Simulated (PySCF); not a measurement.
Labels have come off several samples. The candidates:

A. 4-fluoropyridine (SMILES n1ccc(F)cc1)
B. 3-fluoroaniline
C. SMILES FC(F)Oc1ncno1
D. SMILES C=C/C(C)=C(/F)C#N

Spectrum 1. ¹H NMR (400 MHz, computed): δ 8.23 (s, 1H), 7.82 (m, 1H). ¹³C{¹H} NMR (computed): δ 180.6 (C), 162.0 (CH), 123.2 (CH).

Spectrum 2. ¹H NMR (400 MHz, computed): δ 8.96 (dd, J = 9.1, 6.4 Hz, 2H), 7.18 (dd, J = 9.1, 6.4 Hz, 2H). ¹³C{¹H} NMR (computed): δ 179.6 (C, d, J = 329.6 Hz), 158.0 (CH, d, J = 3.2 Hz), 116.6 (CH, d, J = 10.3 Hz).

Spectrum 3. ¹H NMR (400 MHz, computed): δ 7.15 (m, 1H), 5.93 (m, 1H), 5.92 (m, 1H), 2.11 (s, 3H). ¹³C{¹H} NMR (computed): δ 144.3 (C), 143.3 (C), 140.2 (CH), 128.5 (CH2), 116.8 (C), 12.1 (CH3).

Spectrum 4. ¹H NMR (400 MHz, computed): δ 7.35 (m, 1H), 6.55 (m, 1H), 6.42 (d, 1H), 6.40 (m, 1H), 3.51 (br s, 2H). ¹³C{¹H} NMR (computed): δ 174.6 (C), 153.8 (C), 136.5 (CH), 111.8 (CH), 108.9 (CH), 103.8 (CH).

How the numbers were obtained: PBE0/pcSseg-1 with gauge-including orbitals, spin–spin couplings from B3LYP/pcJ-1 (spin–dipole term left out of most H,H and C,H couplings), GFN2-xTB geometry, in PySCF 2.14 (one computed conformer, no relativistic terms, one averaged value for each set of equivalent atoms, no solvent model).

Chemical shifts δ = σref − σ; ¹H (σ = 31.72 ppm) and ¹³C (σ = 186.93 ppm) vs TMS, all at this level. Multiplet labels drop J under 1 Hz and among equivalent protons, and merge close values. Unscaled 3J(H,H) run several per cent high. Splittings of carbon signals by F and P are missing where no couplings were computed. Where no couplings were computed, multiplicities follow the n + 1 count of equivalent neighbours, and m marks all less simple cases (inequivalent or close neighbours, rings, F or P nearby). One-bond C–F couplings are unscaled and too large by tens of Hz. Shifts are as computed. Against solution values, carbons near 30 ppm lie about +3 ppm off and those near 130 ppm about +5 ppm (rms about the fit 2.1 ppm; single classes can miss by 10 ppm). Of 1328 compounds with measured shifts, 309 miss one by over three times the rms of a fit or turn the order of signals round; such compounds aren't used in these exercises. Signals without a measured value on file couldn't be tested in this way; 1H shifts scatter by 0.2 ppm about their fit, and single ones miss by 0.5 ppm. OH and NH positions are gas-phase values without hydrogen bonding to other molecules.

Problem. Which spectrum belongs to which compound?

Solution. 1–C, 2–A, 3–D, 4–B.

- Spectrum 1 (C): 3 ¹³C signals; δC 180.6 is an aromatic carbon bearing oxygen; δC 123.2 is an sp3 CH bonded to 2 F and O.
- Spectrum 2 (A): 3 ¹³C signals; δC 179.6 is an aromatic carbon bearing fluorine; δC 158.0 is an aromatic CH next to a ring nitrogen.
- Spectrum 3 (D): 6 ¹³C signals; δC 144.3 is a fully substituted alkene carbon; δC 143.3 is a fully substituted alkene carbon.
- Spectrum 4 (B): 6 ¹³C signals; δC 174.6 is an aromatic carbon bearing fluorine; δC 153.8 is an aromatic carbon bearing nitrogen.

Wall times: PBE0/pcSseg-1 NMR shielding (4 runs, 11 to 14 atoms), 12 to 27 s each; B3LYP/pcJ-1 indirect spin-spin coupling (11 atoms), 34 s. They ran on one thread of Arm Neoverse V1 or Intel Xeon Platinum 8559C (where recorded). Each time covers all that its run computed. Some hosts were shared with other jobs, which can slow a run.
